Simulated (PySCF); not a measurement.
C₃H₇O₂, charge -1, singlet, geometry from GFN2-xTB (a state made from the parent by changing its charge) (in this run its highest filled SCF level lies above zero, so its values depend strongly on the basis, on diffuse functions most of all). Base run: CAMB3LYP/6-31G (PySCF).

Here is a job for PySCF.
```python
from pyscf import gto, scf, dft

mol = gto.Mole()
mol.atom = '''
    C     1.161482    1.074409   -0.013542
    C     0.580902   -0.378986    0.119928
    O     0.952450   -1.036895    1.184361
    C    -0.990238   -0.236304    0.049198
    O    -1.467246    0.336971   -1.172644
    H     0.900451    1.650040    0.874144
    H     2.247062    1.024744   -0.084834
    H     0.761019    1.566734   -0.899474
    H     0.855507   -0.890544   -0.871394
    H    -1.315489    0.378829    0.901202
    H    -1.413624   -1.242238    0.177075
    H    -2.429437    0.357119   -1.123969
'''
mol.basis = '6-31g'
mol.charge = -1
mol.spin = 0
mol.verbose = 4
mol.build()

mf = dft.RKS(mol)
mf.xc = 'camb3lyp'
mf.kernel()
```

The base run was repeated with changes; each row names its change, and settings that it needs were set with it.

| change | ΔE vs base (mEh) | fitting functions |
|---|---|---|
| base | 0.000 | - |
| auxbasis = def2-svp-ri | -14.380 | 338 |
| auxbasis = autoaux | -4.269 | 470 |
| auxbasis = default (with mf = mf.density_fit()) | -0.138 | 511 |
| auxbasis = def2-universal-jkfit | -0.064 | 505 |
| auxbasis = even-tempered beta=2.0 | -4.392 | 430 |
| only_dfj = on; auxbasis = def2-universal-jfit | -0.240 | 322 |
| auxbasis = even-tempered beta=1.6 | -3.805 | 634 |
| auxbasis = cc-pvdz-jkfit | -0.138 | 511 |
| auxbasis = cc-pvtz-jkfit | -0.065 | 605 |

A fitting set is made for a task (jfit for Coulomb, jkfit for Coulomb and exchange, ri for correlation) and for a family of orbital bases.
